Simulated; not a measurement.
The numbers below are computed, except where a source is named.
Problem. Dipole-allowed excitations along the series with 102 electrons in [Rn] 5f14 7s2. Code: a radial shooting solver on a logarithmic mesh with Libxc functionals. Model: scalar-relativistic Kohn-Sham, LDA (Slater exchange, VWN5 correlation), spin-unpolarised, spherical densities, finite nucleus; Fermi nuclear charge, rms radius of each element as measured or else 0.836 A^(1/3) + 0.57 fm. Time-dependent linear response with the Hartree and adiabatic LDA kernel, continuum included through the Sternheimer equations, no spin-orbit coupling, so fine structure and intercombination lines are absent. Lines are the poles of the dipole polarisability below minus the highest occupied eigenvalue, found on a grid refined at the orbital gaps; the lowest seven at most are given, and weak or close lines can be missed. The first line takes the name of the lowest orbital gap if no other gap lies below it; otherwise a line is named after a gap within 0.6 % of it, if that gap stands alone.

species  -e(HOMO) (eV)  lowest orbital gap (eV)  first line (eV)     f  static alpha (bohr^3)
No               4.330              7s-7p 3.483    3.793 (7s-7p)  1.48                  101.3
Lr+             11.742              7s-7p 5.652    6.286 (7s-7p)  2.03                  45.86

Estimate the first line of Rf2+, its oscillator strength and the static polarisability.

Solution. 8.584 eV (7s-7p), f = 2.21, alpha = 27.25 bohr^3.

Time and hardware: 3 timed runs behind this needed 6.6 to 7.3 s of wall time each, on one thread (processor not recorded).
